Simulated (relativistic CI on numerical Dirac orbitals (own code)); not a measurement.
**Cm67+: sensitivity of the levels to the model**

Base calculation: Dirac-Coulomb-Breit CI, orbitals from a KLI potential per configuration, a model potential for QED, unscaled Slater integrals.

CI space (outside the closed core [Ar]): 3d10.4s, 3d10.4p, 3d10.4d, 3d10.4f, 3d10.5s, 3d10.5p, 3d10.5d, 3d10.5f, 3d10.5g, 3d9.4p2, 3d9.4s2, 3d8.4s.4p2, 3d10.6s, 3d9.4p.4d, 3d10.6p, 3d10.6d, 3d10.6f, 3d9.4p.4f, 3d9.4s.4p, 3d8.4s.4d2, 3d9.4d2, 3d10.7s, 3d8.4s.4f2, 3d9.4d.4f, 3d9.4s.4d, 3d9.4f2, 3d10.8s, 3d9.4s.4f, 3d8.4s2.4p, 3d9.4s.5s, 3d8.4s2.4d, 3d9.4s.5p, 3d8.4s2.4f, 3d8.4s.4p.4d, 3d9.4s.5d, 3d9.4s.5f. Levels of other configurations are missing.

Variants: (1) non-relativistic limit. Shifts of the energy above 3d10.4s 2S_1/2, in eV, for the lowest level and the first level of each name with at least 55 % of one term (blank where a level changes its place among those of its configuration and J or its character, or is not in the variant):

| Level | Base | Δ(1) |
| --- | --- | --- |
| 3d10.4s 2S_1/2 | 0.00 | 0.00 |
| 3d10.4p 2P°_1/2 | 160.69 | -34.57 |
| 3d10.4p 2P°_3/2 | 568.16 | -442.04 |
| 3d10.4d 2D_3/2 | 794.53 | -458.97 |
| 3d10.4d 2D_5/2 | 876.65 | -541.10 |
| 3d10.4f 2F°_5/2 | 1112.41 | -540.30 |
| 3d10.4f 2F°_7/2 | 1137.42 | -565.31 |
| 3d10.5s 2S_1/2 | 2069.75 | -286.97 |
| 3d10.5p 2P°_1/2 | 2147.60 | -302.10 |
| 3d10.5p 2P°_3/2 | 2341.83 | -496.33 |
| 3d10.5d 2D_3/2 | 2451.30 | -503.86 |
| 3d10.5d 2D_5/2 | 2491.71 | -544.27 |
| 3d10.5f 2F°_5/2 | 2597.49 | -543.44 |
| 3d10.5f 2F°_7/2 | 2611.40 | -557.35 |

At this charge energies of transitions that change n are usually good to better than 1 %, and those within a shell (Δn = 0) to a few per cent.

Ionisation energy from the two ground configurations alone: base 5203.33 eV. The NIST ASD value (theoretical) is 5200 eV.

LS names give the leading component of a level, which can be under half, so a name can repeat, a term be missing and a line seem to break the LS rules.

Time and hardware: of two timed runs behind this, the shorter took 2.5 s of wall time and the longer 5.2 s, on one thread (processor not recorded).
